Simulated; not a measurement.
Values are calculated unless marked as measured or tabulated.
All-electron atom: Th2+ in [Rn] 5f0.5 6d1.5 (fractional occupations, a model configuration). Code: a radial shooting solver on a logarithmic mesh with Libxc functionals. Model: scalar-relativistic Kohn-Sham, r2SCAN, spin-unpolarised, spherical densities, finite nucleus; meta-GGA in the generalised Kohn-Sham scheme; Fermi nuclear charge, rms radius 5.7848 fm.

Unscreened Slater integrals over Kohn-Sham orbitals (cm^-1).

| integral | value |
|---|---|
| F0(6d,6d) | 70861 |
| F2(6d,6d) | 37744 |
| F4(6d,6d) | 25238 |
| F0(6d,5f) | 84600 |
| F2(6d,5f) | 32052 |
| F4(6d,5f) | 18267 |
| G1(6d,5f) | 23353 |
| G3(6d,5f) | 16714 |
| G5(6d,5f) | 12383 |
| F0(6d,6p) | 82263 |
| F2(6d,6p) | 39115 |
| G1(6d,6p) | 42023 |
| G3(6d,6p) | 26496 |
| F0(6d,6s) | 85687 |
| G2(6d,6s) | 20982 |
| F0(5f,5f) | 125650 |
| F2(5f,5f) | 61012 |
| F4(5f,5f) | 39180 |
| F6(5f,5f) | 28510 |
| F0(5f,6p) | 112010 |
| F2(5f,6p) | 53155 |
| G2(5f,6p) | 40429 |
| G4(5f,6p) | 28988 |
| F0(5f,6s) | 125570 |
| G3(5f,6s) | 43107 |
| F0(6p,6p) | 104900 |
| F2(6p,6p) | 57512 |
| F0(6p,6s) | 113910 |
| G1(6p,6s) | 71882 |
| F0(6s,6s) | 127020 |

Derived for the open shells (J is the average intra-shell exchange parameter used in DFT+U). 5f: F4/F2 = 0.642, F6/F2 = 0.467, J = (286 F2 + 195 F4 + 250 F6)/6435 = 5007 cm^-1. 6d: Racah B = F2/49 - 5 F4/441 = 484.2 cm^-1, C = 35 F4/441 = 2003 cm^-1, C/B = 4.14, F4/F2 = 0.669, J = (F2 + F4)/14 = 4499 cm^-1.

The run behind this took 0.13 s (wall time) on one thread (processor not recorded).
